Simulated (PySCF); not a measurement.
## MK for M along the sixth-period p block

CCSD(T) with double-zeta basis sets in PySCF, for the lowest determinant that a PBE0 search found; no spin–orbit coupling. De refers to high-spin ground-configuration atoms.

| M | basis | reference, frozen orbitals | state (unpaired electrons) | Re (Å) | ωe (cm⁻¹) | De (eV) |
| --- | --- | --- | --- | --- | --- | --- |
| Pb | def2-SVP | UHF, 9 | quartet (σ ↑, π ↑↑) | 3.383 | 122 | 1.13 |
| Bi | def2-SVP | ROHF, 9 | triplet (π ↑↑) | 3.497 | 119 | 0.67 |
| At | def2-SVP | RHF, 9 | singlet (closed shell) | 3.216 | 163 | 2.95 |

The shortest bond is that of KAt (3.216 Å), the longest that of KBi (3.497 Å). KAt is bound most strongly (2.95 eV) and KBi least (0.67 eV).

The state changes along the series, so neighbouring rows are not always alike in their bonding.

Correlated steps freeze 9 core orbitals. UHF and ROHF references stand side by side, which adds small steps between rows. Correlated levels converge slowly with the basis: in double zeta they bind strong bonds too weakly, by up to about 1 eV, and carry superposition errors of some tenths. Spin–orbit coupling is left out, which matters for elements this heavy, above all for dissociation energies. Where the molecule has an RHF reference, its open-shell atoms are computed with UHF. States were picked by a PBE0 search and need not be the measured ground states.
